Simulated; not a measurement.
Reactions of `C=COBO`.

Gas-phase electronic energies from the program, PBE0-D4/def2-TZVP geometries. CBS: MP2 limit from def2 TZ/QZ plus the TZ coupled-cluster correction, frozen cores. This one scheme is used for every species. Double bonds are as drawn, so ΔE can hold a change between cis and trans. Functionals use def2-TZVPP. B3LYP here is the variant with VWN-RPA as its local correlation; programs differ in this. Elements past krypton have def2 core potentials. For Br, Ga, Sn outer-core shells are correlated without core-valence functions, which leaves a few kJ/mol of doubt a bond. Scalar relativity is left out up to krypton. One conformer a species, not always the lowest.

```
                                                               reaction  B3LYP-D4 (eV)  MP2/CBS(def2) (eV)  PBE-D4 (eV)  CCSD(T)/CBS(def2) (eV)
                        `C=COBO` + `ClB1C=C1` → `C=COB(O)Cl` + `B1C=C1`          -0.19               -0.19        -0.16                   -0.19
                              `C=COBO` + `CCCCBr` → `OBCBr` + `C=COCCC`           1.48                1.59         1.41                    1.53
        `C=COBO` + `C/N=[C](\C)[GaH2]` → `C/N=C(\C)BO` + `C=C[O][GaH2]`           0.23                0.22         0.21                    0.23
                        `C=COBO` + `CN[SiH3]` → `C=CN(C)[SiH3]` + `OBO`          -0.56               -0.67        -0.59                   -0.58
                            `C=COBO` + `C=C(C)O` → `BOC=C` + `C=C(O)CO`           2.21                2.31         2.17                    2.23
                    `C=COBO` + `CC(F)[SiH3]` → `OBC(F)[SiH3]` + `C=COC`           1.63                1.73         1.57                    1.69
                      `C=COBO` + `C=CS[SiH3]` → `OBS[SiH3]` + `C=COC=C`           0.71                0.77         0.59                    0.75
                          `C=COBO` + `B[SiH2]B` → `B[SiH2]BO` + `BOC=C`          -0.17               -0.15        -0.21                   -0.14
`C=COBO` + `[SiH3][SiH2][O][SnH3]` → `OB[O][SnH3]` + `C=CO[SiH2][SiH3]`          -0.06               -0.04        -0.08                   -0.04
            `C=COBO` + `[AlH2][S][SiH3]` → `C=C[SiH2][S][AlH2]` + `OBO`          -0.78               -0.94        -0.78                   -0.87
```

Largest T1 diagnostic: 0.016, for `B[SiH2]BO`.

Wall times of runs on species here (6 to 16 atoms): PBE-D4/def2-TZVPP single point (29 runs), 0.85 to 10 s each on 2 to 4 threads, plus one NVIDIA H100 GPU for 3 of the runs; B3LYP-D4/def2-TZVPP single point (29 runs), 1.1 to 8.5 s each on 2 to 4 threads, plus one NVIDIA H100 GPU for 3 of the runs; PBE0-D4/def2-TZVP relaxation (29 runs), 4.5 s to 1.8 min each on 2 to 4 threads, plus one NVIDIA H100 GPU for 3 of the runs; PBE0-D4/def2-TZVP vibrational analysis (20 runs), 16 s to 4 min each on 2 to 4 threads, plus one NVIDIA H100 GPU for one of the runs. They ran on various AMD EPYC, Arm Neoverse and Intel Xeon processors (where recorded). Some hosts and some GPUs were shared with other jobs. The program was a development build.
